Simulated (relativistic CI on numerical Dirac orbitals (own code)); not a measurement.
Method of calculation: Dirac-Coulomb-Breit CI, orbitals from a KLI potential per configuration, model QED, unscaled Slater integrals (own radial code, finite nucleus).

The strongest absorption lines from the ground level of an ion, among the configurations computed and to levels below about 879 eV (vacuum wavelength in Å, gf): 30.689 (0.22), 40.114 (1.1), 55.264 (4), 83.068 (3.1), 107.26 (0.024).

Question: Which ion is it?
A. Pa23+
B. Bk29+
C. Bk31+
D. Fm32+

Answer: B. Bk29+ has 68 electrons and the ground level 5s²5p⁶ ¹S0; the strongest line goes to 5s²5p⁵5d ¹P°1. The pattern of lines fixes the number of electrons, and along that sequence the line energies rise steadily with the charge (about as its square where n changes within one kind of shell, about linearly where n is kept but much faster in heavy ions where fine structure, which grows about as Z⁴, sets the gap, and irregularly where shells cross), which fixes Z. Configurations outside the model, such as inner-shell arrays, can give stronger lines. At this charge energies of transitions that change n are usually good to better than 1 %, and those within a shell (Δn = 0) to a few per cent.

LS names give the leading component of a level, which can be under half, so a name can repeat, a term be missing and a line seem to break the LS rules.

The run behind this took 1.1 s (wall time) on one thread of Intel Xeon 6975P-C (Granite Rapids). The host was shared with other jobs, which can slow a run.
